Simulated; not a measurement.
Polarisability of the astatine ion At7+, [Xe] 4f14 5d10, at imaginary frequency. Method: scalar-relativistic Kohn-Sham, LB94 model potential, spin-polarised, spherical densities, finite nucleus; Fermi nuclear charge, rms radius 5.5391 fm; computed with a radial shooting solver on a logarithmic mesh with Libxc functionals. Response by self-consistent Sternheimer equations with the Hartree and adiabatic LDA kernel, the relativistic mass of each level held fixed and spin-orbit coupling left out.

w (hartree)  alpha1(iw) (bohr^3)  alpha2(iw) (bohr^5)
0.00266                    1.869                3.329
0.0143                     1.869                3.329
0.0360                     1.869                3.328
0.0697                     1.868                3.323
0.118                      1.866                3.310
0.186                      1.860                3.283
0.280                      1.848                3.227
0.413                      1.824                3.121
0.605                      1.775                2.936
0.892                      1.679                2.648
1.35                       1.497                2.257
2.12                       1.184                1.778
3.59                      0.7472                1.200
6.94                      0.3274               0.5660
17.5                     0.08634               0.1292

Static values: alpha1 = 1.869 bohr^3 (0.2770 angstrom^3; uncoupled 2.900), alpha2 = 3.329 bohr^5, alpha3 = 7.363 bohr^7. C6 = 7.675, C8 = 61.71, triple-dipole C9 = 10.32 atomic units. One-pole (London) frequency 4 C6 / (3 alpha1^2) = 2.928 hartree, against 4.920 for minus the highest occupied eigenvalue.

The calculation behind this took 3 s on one thread (processor not recorded).
